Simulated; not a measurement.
The numbers below are computed, except where a source is named.
Cd2+, 46 electrons, occupied as [Kr] 4d9.5 5p0.5 (fractional occupations, a model configuration). Level of theory: Dirac Kohn-Sham, BLYP, spin-unpolarised, spherical densities, point nucleus; open shells fill j = l - 1/2 first (a radial shooting solver on a logarithmic mesh with Libxc functionals).

Normalised radial functions P(r) = r R(r) (large component), r in bohr:

r	4d3/2	5p1/2	5p3/2
0.001611	0.0000	0.0011	0.0004
0.001861	0.0000	0.0014	0.0006
0.002166	0.0000	0.0017	0.0008
0.002502	0.0000	0.0021	0.0010
0.002889	0.0000	0.0025	0.0013
0.003337	0.0001	0.0031	0.0018
0.003854	0.0001	0.0039	0.0023
0.004451	0.0001	0.0049	0.0030
0.00514	0.0002	0.0061	0.0039
0.005936	0.0003	0.0076	0.0051
0.006855	0.0004	0.0094	0.0067
0.007981	0.0006	0.0119	0.0087
0.009217	0.0009	0.0149	0.0113
0.01064	0.0014	0.0186	0.0144
0.01229	0.0020	0.0231	0.0184
0.0142	0.0030	0.0285	0.0234
0.0164	0.0043	0.0351	0.0294
0.01894	0.0063	0.0429	0.0367
0.02187	0.0091	0.0521	0.0453
0.02526	0.0132	0.0624	0.0553
0.0294	0.0193	0.0746	0.0672
0.03395	0.0274	0.0869	0.0795
0.03921	0.0386	0.0993	0.0923
0.04529	0.0538	0.1107	0.1045
0.0523	0.0741	0.1199	0.1150
0.0604	0.1007	0.1250	0.1221
0.06976	0.1345	0.1238	0.1235
0.08056	0.1763	0.1143	0.1170
0.09304	0.2261	0.0943	0.1004
0.1083	0.2861	0.0606	0.0705
0.1251	0.3471	0.0172	0.0301
0.1445	0.4070	-0.0348	-0.0200
0.1668	0.4585	-0.0901	-0.0750
0.1927	0.4919	-0.1407	-0.1274
0.2225	0.4965	-0.1769	-0.1679
0.257	0.4613	-0.1884	-0.1859
0.2968	0.3780	-0.1676	-0.1730
0.3428	0.2434	-0.1114	-0.1250
0.399	0.0501	-0.0187	-0.0393
0.4608	-0.1685	0.0873	0.0634
0.5322	-0.4006	0.1910	0.1684
0.6146	-0.6204	0.2697	0.2535
0.7098	-0.8018	0.3028	0.2972
0.8198	-0.9223	0.2768	0.2847
0.9467	-0.9702	0.1899	0.2116
1.093	-0.9473	0.0526	0.0859
1.263	-0.8665	-0.1157	-0.0749
1.47	-0.7391	-0.3012	-0.2584
1.698	-0.5989	-0.4600	-0.4210
1.961	-0.4572	-0.5818	-0.5514
2.264	-0.3275	-0.6520	-0.6335
2.615	-0.2184	-0.6632	-0.6577
3.02	-0.1343	-0.6170	-0.6234
3.488	-0.0751	-0.5248	-0.5397
4.028	-0.0377	-0.4058	-0.4248
4.652	-0.0166	-0.2825	-0.3012
5.416	-0.0059	-0.1696	-0.1845
6.254	-0.0019	-0.0913	-0.1014
7.223	-0.0005	-0.0424	-0.0482
8.342	-0.0001	-0.0166	-0.0193
9.634	0.0000	-0.0054	-0.0064

4d3/2: eigenvalue -33.491 eV, 1 radial node at r = 0.413 bohr, <r> = 1.22 bohr, 90 % of the charge inside 1.92 bohr. 5p1/2: eigenvalue -16.194 eV, 3 radial nodes at r = 0.131, 0.410, 1.15 bohr, <r> = 2.89 bohr, 90 % of the charge inside 4.24 bohr. 5p3/2 (empty): eigenvalue -15.678 eV, 3 radial nodes at r = 0.137, 0.423, 1.18 bohr, <r> = 2.97 bohr, 90 % of the charge inside 4.36 bohr.

Time and hardware: the run behind this took 0.17 s on one thread (processor not recorded).
